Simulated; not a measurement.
Results of a calculation; reference values are marked as such.
All-electron atom: Hs XVII in [Rn] 5f6.

Code: a radial shooting solver on a logarithmic mesh with Libxc functionals. Model: scalar-relativistic Kohn-Sham, PW91, spin-unpolarised, spherical densities, point nucleus.

Energy parts (hartree):
part                        energy
total                  -42539.8935
kinetic                 55395.8819
electron-nucleus      -111412.2603
Hartree                 14101.6043
exchange-correlation     -625.1193

Orbitals (lengths in bohr, moments of r in powers of bohr; r(max) is where P^2 peaks):
[
 {"orbital": "1s", "occ.": "2", "eigenvalue (hartree)": "-6450.453", "r(max)": "0.005744"},
 {"orbital": "2s", "occ.": "2", "eigenvalue (hartree)": "-1300.551", "r(max)": "0.03662"},
 {"orbital": "2p", "occ.": "6", "eigenvalue (hartree)": "-998.9405", "r(max)": "0.03347"},
 {"orbital": "3s", "occ.": "2", "eigenvalue (hartree)": "-354.3963", "r(max)": "0.1055"},
 {"orbital": "3p", "occ.": "6", "eigenvalue (hartree)": "-273.6194", "r(max)": "0.1133"},
 {"orbital": "3d", "occ.": "10", "eigenvalue (hartree)": "-221.9454", "r(max)": "0.09361"},
 {"orbital": "4s", "occ.": "2", "eigenvalue (hartree)": "-108.2688", "r(max)": "0.2339"},
 {"orbital": "4p", "occ.": "6", "eigenvalue (hartree)": "-82.11073", "r(max)": "0.2596"},
 {"orbital": "4d", "occ.": "10", "eigenvalue (hartree)": "-62.41212", "r(max)": "0.2620"},
 {"orbital": "4f", "occ.": "14", "eigenvalue (hartree)": "-43.61505", "r(max)": "0.2214"},
 {"orbital": "5s", "occ.": "2", "eigenvalue (hartree)": "-36.26359", "r(max)": "0.4673"},
 {"orbital": "5p", "occ.": "6", "eigenvalue (hartree)": "-27.49872", "r(max)": "0.5303"},
 {"orbital": "5d", "occ.": "10", "eigenvalue (hartree)": "-20.24134", "r(max)": "0.5803"},
 {"orbital": "5f", "occ.": "6", "eigenvalue (hartree)": "-13.37333", "r(max)": "0.6339"},
 {"orbital": "6s", "occ.": "2", "eigenvalue (hartree)": "-14.79165", "r(max)": "0.8959"},
 {"orbital": "6p", "occ.": "6", "eigenvalue (hartree)": "-11.88371", "r(max)": "1.037"}
]

The highest occupied level is 6p at -323.37 eV. For comparison, the ionisation energy in NIST's Atomic Spectra Database is 371 eV (theoretical). In exact Kohn-Sham theory the highest level is minus the ionisation energy, but local and semilocal functionals leave it too shallow, through self-interaction and a potential that decays too fast; potentials with the right tail come closer.

Run on one thread of a shared host, so times are rough (Intel(R) Xeon(R) 6975P-C): 0.17 s of CPU time, 0.17 s wall, 15 iterations on 2476 mesh points.

Beside tabulated values, note that spin-unpolarised runs miss the spin-polarisation part of the exchange energy of open shells, and scalar-relativistic runs lack spin-orbit coupling.
